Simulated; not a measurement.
Results of a calculation; reference values are marked as such.
Neutral mendelevium, configuration [Rn] 5f13 7s2. Code: a radial shooting solver on a logarithmic mesh with Libxc functionals. Model: Dirac Kohn-Sham, PBE, spin-unpolarised, spherical densities, finite nucleus; open shells fill j = l - 1/2 first; Fermi nuclear charge, rms radius 5.89 fm (estimated from 0.836 A^(1/3) + 0.57 fm).

Radial electron density D(r) = 4 pi r^2 rho(r):

r (bohr)   D(r) (e/bohr)
0.0006835          24.42
0.0008021          29.77
0.0009413          36.10
0.001114           43.93
0.001307           52.60
0.001533           62.52
0.0018             73.69
0.002112           86.01
0.002478           99.26
0.002908           113.1
0.003413           126.9
0.004005           140.0
0.004738           151.9
0.00556            160.5
0.006524           165.5
0.007656           166.4
0.008985           163.1
0.01054            156.8
0.01237            149.6
0.01452            144.4
0.01704            144.4
0.02016            152.2
0.02365            166.5
0.02776            183.6
0.03257            196.7
0.03823            199.5
0.04486            190.1
0.05264            174.3
0.06178            163.7
0.0725             167.9
0.08576            185.5
0.1006             198.2
0.1181             190.2
0.1386             162.1
0.1626             135.5
0.1909             131.1
0.224              144.1
0.2628             148.1
0.3084             125.9
0.3649             87.59
0.4282             61.59
0.5025             53.77
0.5897             53.11
0.692              48.36
0.812              38.88
0.9529             29.21
1.118              21.64
1.312              15.69
1.552              10.42
1.822              6.406
2.138              3.648
2.509              2.061
2.944              1.265
3.455             0.8592
4.054             0.5909
4.758             0.3691
5.583             0.1964
6.605            0.08242
7.751            0.02872
9.096           0.007673
10.67           0.001508
12.53          0.0002102

D(r) has 4 maxima, at r = 0.00730, 0.0364, 0.104, 0.251 bohr, and minima at 0.0157, 0.0643, 0.180 bohr, inside which lie 2.13, 10.76, 30.26 electrons.

The run behind this took 0.23 s (wall time) on one thread (processor not recorded).
